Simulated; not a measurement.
Compare A (`N[Si]1(F)[CH2][GeH2]1`) with its isomer B (`N=C(F)[SiH2][GeH3]`).

Calculated with an electronic-structure code (gas phase, PBE0-D4/def2-TZVP geometries, no zero-point term in ΔE). CCSD(T)/CBS is the MP2 limit (def2-TZVPP, def2-QZVPP) plus CCSD(T) − MP2 in def2-TZVPP, frozen cores. DFT in def2-TZVPP. B3LYP here is the variant with VWN-RPA as its local correlation; programs differ in this. For Ge outer-core shells are correlated without core-valence functions, which leaves a few kJ/mol of doubt a bond. Scalar relativity is left out up to krypton. One conformer a species, not always the lowest.

Which isomer does CCSD(T)/CBS put lower? Give the gap. (An estimate is asked.)

The program gave: A, by 60.9 kcal/mol.

Give E(B) − E(A) in kcal/mol with B3LYP, ωB97M-V, CCSD(T)/def2-SVP, BLYP-D4, r2SCAN-D4, LDA (SPW92), PBE-D4. (An estimate is asked.)

Computed: B3LYP 53.9, ωB97M-V 58.3, CCSD(T)/def2-SVP 43.4, BLYP-D4 51.0, r2SCAN-D4 58.1, LDA (SPW92) 59.3, PBE-D4 54.1. None reverses the order clearly.

Does the order hold for the free energy at 298.15 K (harmonic terms from PBE0-D4)? (Estimate.)

Computed: Yes: G(B) − G(A) = +55.5 kcal/mol, for one conformer each. Modes under 60 cm⁻¹, often nearly free rotors, make the harmonic entropy too high.

Largest T1 diagnostic: 0.014.

From r2SCAN to r2SCAN0 (25 % exact exchange), in def2-TZVPP and without D4, E(B) − E(A) moves by +2.8 kcal/mol. At CCSD(T), def2-SVP lies −17.5 kcal/mol from the extrapolated value and def2-TZVPP −3.4 kcal/mol.

Wall-clock times of runs on species here (11 atoms): BLYP-D4/def2-TZVPP single point (2 runs), 1.6 to 2.9 s each; r2SCAN-D4/def2-TZVPP single point (2 runs), 3.2 to 6.5 s each; MP2/def2-QZVPP single point (2 runs), 22 to 35 s each; CCSD(T)/def2-TZVPP single point (2 runs), 2.7 to 6 min each. They ran on 4 threads of Arm Neoverse V1 or Intel Xeon Platinum 8488C. The hosts were shared with other jobs. The program was a development build.
